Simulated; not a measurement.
The numbers below are computed, except where a source is named.
Species: Md2+. Configuration: [Rn] 5f13.

Level of theory: Dirac Kohn-Sham, Slater X-alpha with alpha = 0.74, spin-unpolarised, spherical densities, point nucleus; open shells fill j = l - 1/2 first (a radial shooting solver on a logarithmic mesh with Libxc functionals).

Energy parts (eV):
| part | energy |
|---|---|
| total | -976584.77 |
| kinetic | 1276711.55 |
| electron-nucleus | -2595008.06 |
| Hartree | 358167.79 |
| exchange | -16456.05 |

Orbitals (lengths in bohr, moments of r in powers of bohr; <r^-3> diverges for s and p1/2):
orbital  occ.  eigenvalue (eV)  <r^-3>
1s1/2       2        -146289.4       -
2s1/2       2        -28371.30       -
2p1/2       2        -27431.93       -
2p3/2       4        -21254.56   49940
3s1/2       2        -7379.959       -
3p1/2       2        -6954.469       -
3p3/2       4        -5495.472   12920
3d3/2       4        -4851.221    2324
3d5/2       6        -4573.370    1683
4s1/2       2        -1987.840       -
4p1/2       2        -1791.315       -
4p3/2       4        -1392.802    3593
4d3/2       4        -1089.769   619.6
4d5/2       6        -1019.508   434.7
4f5/2       6        -619.5229   113.5
4f7/2       8        -599.8426   104.8
5s1/2       2        -469.2846       -
5p1/2       2        -387.7588       -
5p3/2       4        -283.0014   937.0
5d3/2       4        -165.6151   139.0
5d5/2       6        -150.2121   95.34
6s1/2       2         -76.8849       -
6p1/2       2         -52.6478       -
6p3/2       4         -36.7462   129.8
5f5/2       6         -21.6067   13.39
5f7/2       7         -19.4128   11.85

The highest occupied level is 5f7/2 at -19.413 eV. Summed over all electrons, <r^2> = 51.43 bohr^2, which gives a Langevin (diamagnetic) susceptibility term of -40.7 x 10^-6 cm^3/mol. The density falls to 0.001 e/bohr^3 at r = 3.47 bohr.

The calculation behind this took 0.19 s on one thread (processor not recorded).
